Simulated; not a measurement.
Am3+, 92 electrons, occupied as [Hg] 5f6 6p5 6f1 (not the ground configuration).

All-electron calculation, Dirac Kohn-Sham, LDA (Slater exchange, Perdew-Wang correlation), spin-unpolarised, spherical densities, point nucleus; open shells fill j = l - 1/2 first. Program: a radial shooting solver on a logarithmic mesh with Libxc functionals.

Energy parts (hartree):
total: -30503.0284
kinetic: 38144.1553
electron-nucleus: -79368.8816
Hartree: 11213.8100
exchange-correlation: -492.1121

Orbitals (lengths in bohr, moments of r in powers of bohr; r(max) is where P^2 peaks; r(90%) holds 90 % of the orbital's charge):
| orbital | occ. | eigenvalue (hartree) | r(90%) | <r^4> | r(max) | small-component weight |
|---|---|---|---|---|---|---|
| 1s1/2 | 2 | -4603.939 | 0.0242 | 1.645e-07 | 0.007645 | 1.38e-01 |
| 2s1/2 | 2 | -871.4308 | 0.0853 | 0.00002196 | 0.04618 | 3.26e-02 |
| 2p1/2 | 2 | -841.1149 | 0.0737 | 0.00001245 | 0.03265 | 3.28e-02 |
| 2p3/2 | 4 | -675.9490 | 0.0878 | 0.00002485 | 0.04200 | 2.73e-02 |
| 3s1/2 | 2 | -223.1166 | 0.207 | 0.0007808 | 0.1306 | 1.12e-02 |
| 3p1/2 | 2 | -209.3579 | 0.199 | 0.0006587 | 0.1207 | 1.12e-02 |
| 3p3/2 | 4 | -170.9801 | 0.226 | 0.001089 | 0.1392 | 9.59e-03 |
| 3d3/2 | 4 | -149.4998 | 0.201 | 0.0006829 | 0.1067 | 9.49e-03 |
| 3d5/2 | 6 | -141.8585 | 0.209 | 0.0007869 | 0.1115 | 9.10e-03 |
| 4s1/2 | 2 | -58.77664 | 0.435 | 0.01560 | 0.2901 | 4.14e-03 |
| 4p1/2 | 2 | -52.53002 | 0.437 | 0.01576 | 0.2858 | 4.03e-03 |
| 4p3/2 | 4 | -42.35173 | 0.490 | 0.02482 | 0.3214 | 3.41e-03 |
| 4d3/2 | 4 | -32.50021 | 0.495 | 0.02551 | 0.3085 | 3.20e-03 |
| 4d5/2 | 6 | -30.64996 | 0.510 | 0.02885 | 0.3186 | 3.05e-03 |
| 4f5/2 | 6 | -17.66905 | 0.512 | 0.02902 | 0.2685 | 2.71e-03 |
| 4f7/2 | 8 | -17.17348 | 0.519 | 0.03079 | 0.2729 | 2.65e-03 |
| 5s1/2 | 2 | -14.18485 | 0.884 | 0.2692 | 0.5971 | 1.38e-03 |
| 5p1/2 | 2 | -11.69731 | 0.923 | 0.3187 | 0.6123 | 1.28e-03 |
| 5p3/2 | 4 | -9.17701 | 1.04 | 0.5078 | 0.6853 | 1.06e-03 |
| 5d3/2 | 4 | -5.55118 | 1.17 | 0.8265 | 0.7343 | 8.54e-04 |
| 5d5/2 | 6 | -5.17591 | 1.22 | 0.9481 | 0.7579 | 8.05e-04 |
| 5f5/2 | 6 | -1.33355 | 1.91 | 5.886 | 0.9402 | 4.06e-04 |
| 5f7/2 | 0 | -1.28543 | 1.96 | 6.510 | 0.9584 | 3.89e-04 |
| 6s1/2 | 2 | -3.07799 | 1.93 | 6.070 | 1.257 | 3.45e-04 |
| 6p1/2 | 2 | -2.33182 | 2.15 | 9.263 | 1.362 | 2.82e-04 |
| 6p3/2 | 3 | -1.89422 | 2.45 | 15.69 | 1.551 | 2.18e-04 |
| 6d3/2 | 0 | -1.03049 | 3.33 | 52.32 | 1.975 | 1.22e-04 |
| 6d5/2 | 0 | -0.98981 | 3.45 | 60.03 | 2.048 | 1.14e-04 |
| 6f5/2 | 1 | -0.42434 | 6.50 | 748.3 | 4.049 | 3.56e-05 |
| 6f7/2 | 0 | -0.42128 | 6.56 | 774.7 | 4.099 | 3.56e-05 |
| 7s1/2 | 0 | -0.96706 | 4.26 | 143.9 | 2.810 | 7.91e-05 |

The highest occupied level is 6f5/2 at -11.547 eV. The configuration is held as typed, so some empty levels lie below it. Summed over all electrons, <r^2> = 68.64 bohr^2, which gives a Langevin (diamagnetic) susceptibility term of -54.4 x 10^-6 cm^3/mol.

The run behind this took 0.33 s of wall time on one thread (processor not recorded).
